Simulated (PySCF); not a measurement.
## Computed spin Hamiltonian

Species: C₇H₅N₂O (doublet state).
Geometry (GFN2-xTB, Å), atoms numbered from 1 in this order:
```xyz
15
C7H5N2O angstrom
N      0.764    3.236    0.450
C      0.491    2.126    0.526
C      0.124    0.755    0.579
C     -1.316    0.360    0.288
C     -1.236   -1.103   -0.201
C      0.176   -1.322   -0.602
C      1.033   -0.345    0.019
C      2.339   -0.077   -0.498
N      3.372    0.129   -0.939
O      0.822   -0.116    1.409
H     -1.930    0.465    1.182
H     -1.715    1.014   -0.489
H     -1.927   -1.300   -1.023
H     -1.511   -1.787    0.613
H      0.510   -2.024   -1.338
```

The hyperfine couplings belong to this conformer and change with its torsions.

Identity: `N#C[C@]12[C@@](O2)([CH]CC1)C#N` [radical].

Theory: UKS B3LYP, pcH-1 on C H N O, non-relativistic, mean-field spin-orbit, GIAO in PySCF. Geometry: GFN2-xTB, one conformer, isolated molecule. The geometry wasn't refined by DFT: couplings that depend on bond lengths, twists or pyramidal angles can differ widely from those at the functional's own minimum. Stability of the SCF solution: not tested.

* g1, g2, g3: 2.00225, 2.00287, 2.00315
* g_iso: 2.00276
* Form of g: rhombic: the two nearest values differ by 32 % of g3 − g1
* ⟨S²⟩: 0.7562 (exact 0.7500)
* HOMO–LUMO gap, α and β orbitals: 5.46, 5.35 eV

Hyperfine couplings atom by atom, in G; T1 to T3 are the principal values of the dipolar part (MHz turned into gauss with g_iso; 10 G = 1 mT):

| atom | isotope | a_iso | T1 | T2 | T3 | Mulliken spin population |
| --- | --- | --- | --- | --- | --- | --- |
| N1 | 14N | 0.3 | -0.6 | -0.6 | 1.2 | 0.04 |
| C2 | 13C | -0.7 | -1.1 | -0.1 | 1.2 | -0.02 |
| C3 | 13C | 12.7 | -3.7 | -3.4 | 7.1 | 0.09 |
| C4 | 13C | 3.2 | -0.6 | -0.2 | 0.8 | 0.01 |
| C5 | 13C | -9.2 | -0.8 | 0.3 | 0.5 | -0.08 |
| C6 | 13C | 29.0 | -26.6 | -26.5 | 53.1 | 0.94 |
| C7 | 13C | -16.3 | -3.1 | 0.7 | 2.4 | -0.09 |
| C8 | 13C | 0.8 | -0.5 | 0.1 | 0.4 | 0.01 |
| N9 | 14N | -0.1 | -0.5 | 0.2 | 0.3 | -0.01 |
| O10 | 17O | -3.6 | -12.2 | 5.8 | 6.4 | 0.08 |
| H11 | 1H | 0.6 | -0.8 | -0.5 | 1.3 | 0.00 |
| H12 | 1H | 0.5 | -1.0 | -0.6 | 1.5 | 0.00 |
| H13 | 1H | 21.8 | -1.5 | -1.4 | 2.9 | 0.02 |
| H14 | 1H | 47.0 | -2.0 | -1.0 | 3.0 | 0.05 |
| H15 | 1H | -22.3 | -12.8 | -0.1 | 12.9 | -0.04 |

The Mulliken spin populations are largest on C6 (+0.94), C7 (-0.09), C3 (+0.09) and C5 (-0.08). C6 is the only atom above +0.15. The positive populations add up to 1.23 and the negative ones to -0.23, together 2S = 1. The angles at C6 add up to 359.6°, so it is planar; its axial dipolar tensor and the negative coupling of its proton fit spin in a p orbital normal to that plane.

Axes: g3 points within 5° of the C6–C7 bond.

Under fast tumbling the dipolar parts average out, and these isotropic splittings remain: 1 × 1H (H14, I = 1/2, 2 lines) with 4.70 mT, 1 × 1H (H15, I = 1/2, 2 lines) with 2.23 mT, 1 × 1H (H13, I = 1/2, 2 lines) with 2.18 mT, 1 × 1H (H11, I = 1/2, 2 lines) with 0.06 mT, 1 × 1H (H12, I = 1/2, 2 lines) with 0.05 mT and 1 × 14N (N1, I = 1, 3 lines) with 0.03 mT.

The 13C coupling of C6 (81.2 MHz) shows only in satellite lines or after enrichment, since that isotope makes up about 1.07 % of natural carbon.

The 17O coupling of O10 (-10.0 MHz) shows only in satellite lines or after enrichment, since that isotope makes up about 0.038 % of natural oxygen.

The spin density at the nucleus, in bohr⁻³, is negative for C7 (-0.0408), C5 (-0.0230) and H15 (-0.0140), for instance. A restricted open-shell determinant has no negative spin density anywhere; here it arises because α and β orbitals differ (spin polarisation).

Time: 98 s wall (with the writing of density and orbital grids); peak memory 0.96 GiB. Hardware: one thread, Arm Neoverse V1 (aarch64), on a shared host.
